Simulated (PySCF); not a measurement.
Calculated NMR data

[PySCF 2.14: geometry: GFN2-xTB; NMR shieldings at PBE0/pcSseg-1/GIAO; gas phase; a single conformation; non-relativistic; equivalent nuclei averaged]

Scale: TMS for ¹H (σref 31.72), ¹³C (σref 186.93) (reference shieldings calculated alike). Splittings of carbon signals by F and P are missing where no couplings were computed. Where no couplings were computed, multiplicities follow the n + 1 count of equivalent neighbours, and m marks all less simple cases (inequivalent or close neighbours, rings, F or P nearby). Shifts are as computed. Against solution values, carbons near 30 ppm lie about +3 ppm off and those near 130 ppm about +5 ppm (rms about the fit 2.1 ppm; single classes can miss by 10 ppm). Of 1328 compounds with measured shifts, 309 miss one by over three times the rms of a fit or turn the order of signals round; such compounds aren't used in these exercises. Signals without a measured value on file couldn't be tested in this way; 1H shifts scatter by 0.2 ppm about their fit, and single ones miss by 0.5 ppm. OH and NH positions are gas-phase values without hydrogen bonding to other molecules.

**1.** SMILES FC(CO[SiH2]OC)F, C3H8F2O2Si. ¹H NMR (600 MHz, computed): δ 6.08 (m, 1H), 4.86 (s, 2H), 4.27 (m, 2H), 3.78 (s, 3H). ¹³C{¹H} NMR (computed): δ 120.3 (CH), 67.7 (CH2), 49.8 (CH3).

**2.** SMILES [H]/N=C\c1ccc(C(F)F)o1, C6H5F2NO. ¹H NMR (600 MHz, computed): δ 11.43 (br s, 1H), 8.34 (s, 1H), 7.25 (m, 1H), 6.97 (m, 1H), 6.88 (m, 1H). ¹³C{¹H} NMR (computed): δ 159.0 (CH), 158.7 (C), 155.5 (C), 121.8 (CH), 120.1 (CH), 115.6 (CH).

**3.** `N#C[C@@H]1CC[C@]2(F)C[C@H]12`, C7H8FN. ¹H NMR (600 MHz, computed): δ 2.97 (m, 1H), 2.41 (m, 1H), 2.35 (m, 1H), 2.14 (m, 1H), 1.87 (m, 1H), 1.44 (m, 1H), 1.41 (m, 1H), 0.83 (m, 1H). ¹³C{¹H} NMR (computed): δ 125.8 (C), 89.3 (C), 34.3 (CH2), 30.3 (CH2), 29.0 (CH), 29.0 (CH), 15.1 (CH2).

Time and hardware: 3 timed runs behind this (PBE0/pcSseg-1 NMR shielding; inputs of 15 to 17 atoms) needed 23 to 51 s of wall time each, on one thread of various Arm Neoverse processors. The hosts were shared with other jobs.
